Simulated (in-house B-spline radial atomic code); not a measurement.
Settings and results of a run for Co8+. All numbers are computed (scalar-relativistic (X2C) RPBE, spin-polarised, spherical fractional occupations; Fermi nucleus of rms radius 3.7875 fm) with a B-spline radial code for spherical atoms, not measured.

Command:
```bash
python run_scf.py task.json out
```
Settings (nuclear radius in fm, mass in u):
```
Z                27
configuration    [Ar] 3d1
hamiltonian      x2c
method           rpbe,pbe
spin_polarised   True
nucleus          fermi
rms_radius       3.7875
atomic_mass      58.93319
speed_of_light   137.035999084
```

Output (hartree, bohr):
```
 radial grid: 64 intervals, B-splines of order 8, outer radius 7.931 bohr

 iter        energy (Eh)    residual
    1       -1363.183441    7.48e-01
    2       -1370.889288    2.66e-01
    3       -1371.775893    9.38e-02
    4       -1371.882376    3.25e-02
    5       -1371.893863    9.70e-03
    6       -1371.895523    2.60e-04
    7       -1371.895524    1.83e-05
    8       -1371.895524    1.38e-07

 total energy                     -1371.89552
 kinetic                            1393.0667
 electron-nucleus                  -3159.1183
 Hartree                             448.2413
 exchange-correlation                -54.0852

 orbital      occ     eigenvalue          <r>       <r^2>       <1/r>       r_max
 1s up      1.000      -285.6077    0.0558685  0.00421116     27.4278     0.03641
 1s down    1.000      -285.6078    0.0558683  0.00421113     27.4279     0.03641
 2s up      1.000       -39.9934     0.254834   0.0766767     5.88218      0.2131
 2s down    1.000       -39.9576     0.254644   0.0765574      5.8869       0.213
 2p up      3.000       -35.2338     0.224643   0.0619297     5.71138      0.1721
 2p down    3.000       -35.2070     0.224438   0.0618071     5.71543       0.172
 3s up      1.000        -9.9265     0.716957    0.586928     1.99811      0.6454
 3s down    1.000        -9.8598     0.718224    0.589036      1.9929       0.646
 3p up      3.000        -8.5101     0.728398    0.614347     1.88472      0.6445
 3p down    3.000        -8.4437      0.73016    0.617388     1.87893      0.6454
 3d up      1.000        -6.2936     0.720997    0.617266      1.6929       0.578

 Slater integrals (Eh)
   F0(3p up,3p up)               1.236047
   F2(3p up,3p up)               0.626724
   F0(3p up,3p down)             1.234587
   F2(3p up,3p down)             0.626063
   F0(3p up,3d up)               1.240455
   F2(3p up,3d up)               0.609306
   G1(3p up,3d up)               0.723476
   G3(3p up,3d up)               0.458637
   F0(3p down,3p down)           1.233132
   F2(3p down,3p down)           0.625407
   F0(3p down,3d up)             1.238975
   F2(3p down,3d up)             0.608595
   F0(3d up,3d up)               1.259309
   F2(3d up,3d up)               0.626171
   F4(3d up,3d up)               0.399276
```


One-electron X2C: radii and densities carry no picture-change correction, so inner-shell <1/r> comes out high (for 1s by about 2 % at Z = 33, 5 % at 54, 10 % at 75, 30 % at 118) and <r> low.

Timing: the run behind this took 0.12 s of wall time on one thread (processor not recorded).
